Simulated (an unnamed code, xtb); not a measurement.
One start relaxed at several levels (xtb for GFN2-xTB, else the unnamed code in def2-TZVP; correlated levels with the program's default frozen cores; the unnamed code runs restricted): GeF4, start shape: tetrahedral.

```xyz
5

Ge     0.0000     0.0000     0.0000
F      0.5704     1.2091     1.2727
F     -0.2820     0.8772    -1.5994
F     -1.5753    -0.7835     0.5580
F      1.2869    -1.3028    -0.2314
```
Charge 0, spin multiplicity 1.

MP2 started from a stationary point reached with PBE-D3(BJ)/def2-TZVP. Bonds are judged by distance (1.2 times the sum of covalent radii, 1.32 for bridging hydrogen, 1.5 where pieces are held stiffly; atoms across a flat four-ring of two O, N, S or halogen bridges, and doubly bridged s-block atoms, are not joined).

| level | first stationary point | lowering from it (kcal/mol) | final structure | point group | F–Ge bonds (Å) | lowest mode (cm⁻¹) | rough cost (core-s, shared machine) |
|---|---|---|---|---|---|---|---|
| GFN2-xTB | minimum | 0.0 | same bonds, tetrahedral | Td | 1.673 | 132 | - |
| PBE-D3(BJ) | minimum | 0.0 | same bonds, tetrahedral | Td | 1.717 | 186 | 20 |
| MP2 | minimum | 0.0 | same bonds, tetrahedral | Td | 1.691 | 205 | 100 (from a pre-relaxed start) |
